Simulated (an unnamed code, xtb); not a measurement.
# Relative energy of two structures of CH4KNO

We compare X, a singlet given by its coordinates, with Y, a singlet given by its coordinates. Both are isolated molecules in the gas phase, relaxed with PBE0-D3(BJ)/def2-SVP.

X (Å):

```json
{"atom": "C", "x (Å)": "0.2475", "y (Å)": "-2.3657", "z (Å)": "0.0580"}
{"atom": "K", "x (Å)": "-0.7557", "y (Å)": "-2.0088", "z (Å)": "2.8325"}
{"atom": "N", "x (Å)": "-1.0536", "y (Å)": "-1.5612", "z (Å)": "0.1693"}
{"atom": "O", "x (Å)": "0.5132", "y (Å)": "-3.0455", "z (Å)": "1.1550"}
{"atom": "H", "x (Å)": "-1.8219", "y (Å)": "-2.1517", "z (Å)": "-0.1566"}
{"atom": "H", "x (Å)": "-1.0365", "y (Å)": "-0.7762", "z (Å)": "-0.4845"}
{"atom": "H", "x (Å)": "0.1479", "y (Å)": "-2.9966", "z (Å)": "-0.8721"}
{"atom": "H", "x (Å)": "1.0025", "y (Å)": "-1.5701", "z (Å)": "-0.2160"}
```

Close contacts (Å): C1–K2 2.97, C1–N3 1.53, C1–O4 1.32, K2–N3 2.72, K2–O4 2.34, C1–H7 1.13, C1–H8 1.13, N3–H5 1.02, N3–H6 1.02.

Y (Å):

```xyz
8

C     1.4275   -0.0272   -0.6777
K     0.1822    1.9576    1.1284
N     1.3430    1.2856   -1.0288
O     0.3710   -0.4234    0.4372
H     1.2315   -0.7845   -1.4690
H     0.4917   -1.3604    0.6371
H     0.7322    1.3583   -1.8455
H     2.3783   -0.2914   -0.1629
```

Close contacts (Å): C1–K2 2.96, C1–N3 1.36, C1–O4 1.59, K2–N3 2.54, K2–O4 2.49, C1–H5 1.11, C1–H8 1.11, N3–H7 1.02, O4–H6 0.97.

Energies in hartree; the thermal terms are from PBE0-D3(BJ)/def2-SVP harmonic frequencies (ideal gas, rigid rotor, one conformer each, 298.15 K, 1 atm) and include the zero-point energy:

|  | X | Y |
| --- | --- | --- |
| E, CCSD(T)/def2-TZVP | −769.584198 | −769.560480 |
| zero-point energy | 0.057339 | 0.055787 |
| H(298 K) − E | 0.063563 | 0.062408 |
| G(298 K) − E | 0.028425 | 0.026758 |

Question: Work out ΔE, ΔE₀, ΔH and ΔG for X → Y in kJ/mol (1 Eh = 2625.50 kJ/mol) and the equilibrium ratio [Y]/[X].

Answer: 1. ΔE = −769.560480 − (−769.584198) = +0.023718 Eh = +62.27 kJ/mol.
2. ΔE₀ = ΔE + ΔZPE = +0.023718 + (−0.001552) Eh = +58.20 kJ/mol.
3. ΔH = ΔE + (−0.001155) Eh = +59.24 kJ/mol.
4. ΔG = ΔE + (−0.001667) Eh = +57.89 kJ/mol, so ΔS = (ΔH − ΔG)/T = +4.5 J/(mol K).
5. kT = 0.9442 mEh, so K = [Y]/[X] = exp(−ΔG/kT) = exp(−23.35) ≈ 7.2 × 10^−11.

Structure X is favoured at this temperature. An error of 4 kJ/mol in ΔG would change K by a factor of 5. Mirror images and further conformers aren't counted.

Other levels gave ΔE = +59.4 (GFN2-xTB); +7.2 (HF/STO-3G, GFN2-xTB geometries); +57.1 (r2SCAN-D4/def2-SVP, GFN2-xTB geometries); +72.3 (PBE0-D3(BJ)/def2-SVP); +76.0 (HF/def2-TZVP); +61.0 (MP2/def2-TZVP) kJ/mol. The correlated steps freeze 8 core orbitals; the last core shell of K is correlated, in a basis made for valence electrons. Programs: unnamed code, xtb 6.7.1.

Wall-clock times with 8 atoms in the input: unnamed code (10 runs), 0.39 s to 2.5 min each. They ran on 2 threads of Intel Xeon at 2.5 GHz (Skylake/Cascade Lake). The times give a sense of scale. The hosts were shared with other jobs. The unnamed code was a development build.
